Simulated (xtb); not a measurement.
xtb input:

```bash
xtb mol.xyz --gfn 2 --sp --chrg 1 --uhf 0
```
mol.xyz:
```
1

Tl     0.00000000     0.00000000     0.00000000
```

**Question.** Predict the final energy.

**Answer.** -1.22181 Eh (GFN2-xTB).
